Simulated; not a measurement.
Seven cases of atomisation energy with Al to Br (electronic energies, kcal/mol); geometries: B3LYP-D3(BJ)/def2-TZVP. The cases were drawn at random from those of this class that have a high level and all functionals, leaving out states under which another spin lies or may lie. Left out are anions, K, Ca, elements past Kr, ionisation of Li, Na and Mg, pi-pi* triplets of linear molecules and other triplets made from a closed-shell parent. Runs that doubt their state, and full CI more than 15 mEh from coupled cluster, are set aside; a case stays where another high level and all functionals remain. AFQMC serves as high level only in triple zeta or larger, with a steady walk, a bar under 0.8 kcal/mol and agreement with other high levels or trials where they ran; where none ran, an unstable determinant or (outside 3d species) a high T1 diagnostic also bars it, so strongly correlated cases are thinned. No case was kept or dropped by the size of a functional's miss. High levels with a bar over 0.5 kcal/mol are left out too, and the seventh case lies inside the range of the six. Affinities count positive where energy is released, gaps as the second state minus the first. PBE0 is by the program in def2-TZVPD. High levels: P = CCSD(T)/CBS(cc-pV(T+d)Z,cc-pV(Q+d)Z) + [CCSDT(Q) - CCSD(T)]/cc-pV(D+d)Z + core + X2C; Q = CCSD(T)/CBS(cc-pVQZ,cc-pV5Z) + [CCSDT(Q) - CCSD(T)]/cc-pVTZ; R = CCSD(T)/CBS(cc-pVTZ,cc-pVQZ) + [CCSDT(Q) - CCSD(T)]/cc-pVDZ; S = CCSD(T)/CBS(cc-pVTZ,cc-pVQZ) + [CCSDT(Q) - CCSD(T)]/cc-pVTZ. Open shells are spin-unrestricted; no spin-orbit coupling. Correlated methods leave the cores frozen (noble-gas shells, and filled d and f shells in the p block). Rows without X2C or -DK are non-relativistic. CBS(X,Y): correlation extrapolated as X^-3, Hartree-Fock from the larger set (Q,5: extrapolated as (X+1)exp(-9√X)). A bracket is a step between two methods taken in the basis named. Functionals run without relativity, which enters their misses. 'core' is core correlation in cc-pwCVTZ (1s frozen past Ne), 'X2C' scalar relativity in cc-pVTZ-DK, both at CCSD(T). Where a partner has so few electrons that a lower coupled-cluster level is exact, that level stands in. Spin-orbit terms, left out, reach several kcal/mol for Br and I, and more for heavier atoms.

| case | PBE0 | level | high level |
|---|---|---|---|
| GeAsH4 (SMILES [GeH3][AsH], doublet) | 327.4 | S | 331.1 |
| BNH3Br (SMILES NBBr) | 501.9 | Q | 498.8 |
| AlNOH6 (SMILES N.[OH][AlH2]) | 674.6 | P | 693.7 |
| H5BGeO (SMILES O[BH][GeH3]) | 607.2 | R | 612.7 |
| GeNH4 (SMILES [NH2][GeH2], doublet) | 387.5 | S | 391.7 |
| GeHBr2 (SMILES [Br][GeH][Br], doublet) | 209.2 | R | 210.0 |
| H3SiSO (SMILES S[SiH]O, doublet) | 442.8 | P | withheld |

**Question.** Fit a straight line from PBE0 to the high level over the first six rows by least squares, predict the seventh, and compare with the calculation.

**Answer.** Means: PBE0 451.30, high level 456.33. Sxx = 154762, Sxy = 158808, slope 1.0261, intercept -6.75 kcal/mol; residual standard deviation 6.7 kcal/mol. Seventh row: 1.0261·(442.8) -6.75 = 447.6 kcal/mol. The calculation gave 451.2 kcal/mol: the line differs from it by -3.6, PBE0 itself by -8.4.
